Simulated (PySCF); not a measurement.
A PySCF script (with the pyscf-properties extension) for the NMR shieldings of `FB1CCC[C@@H](Br)C1`, C$_{5}$H$_{9}$BBrF, on a GFN2-xTB geometry:

```python
import basis_set_exchange as bse
import numpy as np
from pyscf import gto, dft
from pyscf.prop import nmr

atoms = """
F    -1.675465    2.369112    0.306731
B    -0.941522    1.284368    0.135169
C    -1.634203   -0.117740   -0.083612
C    -0.697764   -1.302440    0.186305
C     0.698054   -1.059979   -0.389614
C     1.353557    0.119660    0.309577
Br    3.248849    0.251149   -0.269774
C     0.634700    1.431020    0.038705
H    -1.953347   -0.156049   -1.131025
H    -2.548592   -0.226395    0.502171
H    -1.110606   -2.216173   -0.244685
H    -0.613829   -1.455842    1.264555
H     1.309298   -1.954752   -0.253556
H     0.627727   -0.858356   -1.461051
H     1.418328   -0.069037    1.383469
H     1.025155    2.221399    0.683800
H     0.852662    1.752084   -0.987077
"""
names = dict.fromkeys(["F", "B", "C", "Br", "H"], "pcSseg-1")
basis = {el: gto.basis.parse(bse.get_basis(n, elements=[el], fmt="nwchem")) for el, n in names.items()}
mol = gto.M(atom=atoms, basis=basis, charge=0, verbose=0)
mf = dft.RKS(mol, xc="PBE0")
mf.grids.level = 2
mf.grids.alignment = dft.numint.BLKSIZE   # the property module wants whole blocks of grid points
mf.conv_tol = 1e-9
mf.kernel()

calc = nmr.RKS(mf)   # GIAO
C = mf.mo_coeff
Co = C[:, mf.mo_occ > 0]
resp = mf.gen_response(singlet=True, hermi=2)
def vind(x):   # induced exchange potential for any number of trial vectors
    d = np.einsum("pi,xij,qj->xpq", C, 2 * x.reshape(-1, C.shape[1], Co.shape[1]), Co, optimize=True)
    return np.einsum("xpq,pi,qj->xij", resp(d - d.transpose(0, 2, 1)), C, Co, optimize=True).ravel()
mo1, _ = nmr.rhf.solve_mo1(calc, with_cphf=vind)
sigma = calc.kernel(mo1)
for i, s in enumerate(sigma):   # ppm
    w = np.linalg.eigvalsh((s + s.T) / 2)
    print("%2d %-2s iso %8.1f  s11 %8.1f  s22 %8.1f  s33 %8.1f" % (i, mol.atom_pure_symbol(i), w.mean(), *w))
```

Problem. Give the expected output.

Solution. 
```
 0 F  iso    185.2  s11     15.3  s22     89.1  s33    451.2
 1 B  iso     40.7  s11    -25.2  s22     64.0  s33     83.4
 2 C  iso    166.6  s11    159.5  s22    162.3  s33    177.8
 3 C  iso    159.7  s11    151.1  s22    154.3  s33    173.7
 4 C  iso    143.3  s11    130.8  s22    137.4  s33    161.7
 5 C  iso    120.1  s11     81.9  s22    117.8  s33    160.7
 6 Br iso   2000.4  s11   1334.6  s22   1695.0  s33   2971.7
 7 C  iso    148.2  s11    130.2  s22    144.5  s33    169.8
 8 H  iso     30.9  s11     26.7  s22     29.0  s33     37.0
 9 H  iso     30.6  s11     25.5  s22     28.9  s33     37.4
10 H  iso     29.7  s11     24.1  s22     28.1  s33     36.8
11 H  iso     30.3  s11     25.9  s22     29.3  s33     35.8
12 H  iso     29.3  s11     23.3  s22     30.9  s33     33.8
13 H  iso     30.0  s11     25.8  s22     30.9  s33     33.3
14 H  iso     27.6  s11     22.6  s22     28.0  s33     32.2
15 H  iso     29.6  s11     24.7  s22     29.4  s33     34.7
16 H  iso     30.2  s11     26.0  s22     30.6  s33     34.2
```

These numbers come from an equivalent density-fitted implementation of the same equations, which agrees with the script to about 0.01 ppm for H and up to a few tenths of a ppm for heavy atoms, so last digits may differ.

Relativistic effects, spin–orbit coupling among them, are left out; they matter for Br and for the light atoms bonded to it.

Size and cost of the density-fitted run: 205 basis functions, 75 s wall time on 1 thread of an Arm Neoverse N1, shared host; peak memory 0.93 GiB.
